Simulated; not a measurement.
Reactions of `[SiH3]C(Cl)(Cl)[TeH]`.

Calculated with an electronic-structure code (gas phase, PBE0-D4/def2-TZVP geometries, no zero-point term in ΔE). CCSD(T)/CBS adds triple-zeta CCSD(T) − MP2 to the extrapolated MP2 energy (def2 sets, frozen cores). This one scheme is used for every species. DFT in def2-TZVPP. def2 core potentials past Kr. For Te outer-core shells are correlated without core-valence functions, which leaves a few kJ/mol of doubt a bond. Each species was taken in one conformer, which may not be the lowest.

| reaction | PBE0-D4 (kJ/mol) | B2PLYP (kJ/mol) | ωB97X-V (kJ/mol) | CCSD(T)/CBS(def2) (kJ/mol) |
| --- | --- | --- | --- | --- |
| `[SiH3]C(Cl)(Cl)[TeH]` + `N=C([SiH3])[SiH3]` → `N=C([SiH3])[TeH]` + `[SiH3]C([SiH3])(Cl)Cl` | -43 | -41 | -39 | -36 |
| `[SiH3]C(Cl)(Cl)[TeH]` + `[CH3][AlH][CH3]` → `[CH3][Al]([CH3])[TeH]` + `[SiH3]C(Cl)Cl` | -180 | -177 | -175 | -171 |
| `[SiH3]C(Cl)(Cl)[TeH]` + `CCC` → `CCC[TeH]` + `[SiH3]C(Cl)Cl` | -5 | -8 | -8 | -3 |
| `[SiH3]C(Cl)(Cl)[TeH]` + `CBC=O` → `O=CB[TeH]` + `CC([SiH3])(Cl)Cl` | -88 | -85 | -84 | -83 |
| `[SiH3]C(Cl)(Cl)[TeH]` + `O[SiH](O)O` → `O[Si](O)(O)[TeH]` + `[SiH3]C(Cl)Cl` | -105 | -97 | -102 | -91 |
| `[SiH3]C(Cl)(Cl)[TeH]` + `N=CS` → `N=C(S)[TeH]` + `[SiH3]C(Cl)Cl` | -13 | -15 | -11 | -7 |
| `[SiH3]C(Cl)(Cl)[TeH]` + `CB1N[SiH2]1` → `[TeH]B1N[SiH2]1` + `CC([SiH3])(Cl)Cl` | -64 | -63 | -64 | -61 |
| `[SiH3]C(Cl)(Cl)[TeH]` + `O=CO` → `O=C(O)[TeH]` + `[SiH3]C(Cl)Cl` | -24 | -26 | -24 | -13 |

Largest T1 diagnostic: 0.017, for `O=CB[TeH]`.

Wall-clock times of runs on species here (5 to 12 atoms): PBE0-D4/def2-TZVPP single point (20 runs), 1.2 to 7 s each on 2 to 4 threads; CCSD(T)/def2-TZVPP single point (20 runs), 9.5 s to 9.1 min each on 2 to 4 threads, plus one NVIDIA H100 GPU for one of the runs. They ran on various AMD EPYC, Arm Neoverse and Intel Xeon processors (where recorded). Some hosts and some GPUs were shared, and the program was a development build.
